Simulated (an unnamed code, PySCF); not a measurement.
Energy difference 2 R1 → P1, each structure at its B3LYP-D3(BJ)/def2-TZVP stationary point, reached from a drawn start (curvature not checked).
P1, F2H2 (SMILES F.F) (charge 0, multiplicity 1):
| atom | x (Å) | y (Å) | z (Å) |
|---|---|---|---|
| F | -0.4738 | -0.0342 | 0.9609 |
| H | 0.2875 | 0.0208 | 1.4884 |
| H | -0.1137 | -0.0082 | -0.8075 |
| F | 0.3000 | 0.0216 | -1.6419 |
R1: HF (SMILES F), charge 0, multiplicity 1.

P less R. No zero-point or thermal terms. One arrangement of each flexible species, with no search for the lowest. No counterpoise correction.

Cores are frozen in the correlated methods. CBS: X⁻³ extrapolation of the correlation energy, Hartree–Fock from the larger set.

The values were computed with the unnamed code (Gaussian orbitals); PySCF for the D3/D4 terms. No computed number here is a measurement.

PBE/def2-TZVPPD gives -4.75 kcal/mol for the reaction energy.

**Question.** Predict the shift from PBE, with its sign, for: PBE-D3(BJ)/def2-TZVPPD, r2SCAN/def2-TZVPPD, PBE0/def2-TZVPPD, wB97M-V/def2-TZVPPD, B2PLYP/def2-TZVPPD, MP2/CBS(aug-cc-pVTZ, aug-cc-pVQZ), CCSD(T)/CBS(aug-cc-pVTZ, aug-cc-pVQZ).

**Answer.** PBE-D3(BJ)/def2-TZVPPD -0.24; r2SCAN/def2-TZVPPD -0.27; PBE0/def2-TZVPPD 0.12; wB97M-V/def2-TZVPPD 0.11; B2PLYP/def2-TZVPPD 0.20; MP2/CBS(aug-cc-pVTZ, aug-cc-pVQZ) 0.18; CCSD(T)/CBS(aug-cc-pVTZ, aug-cc-pVQZ) 0.12 kcal/mol. 5 of 7 lie above PBE; the widest gap is to r2SCAN/def2-TZVPPD.

The unnamed code is a program for electronic structure.
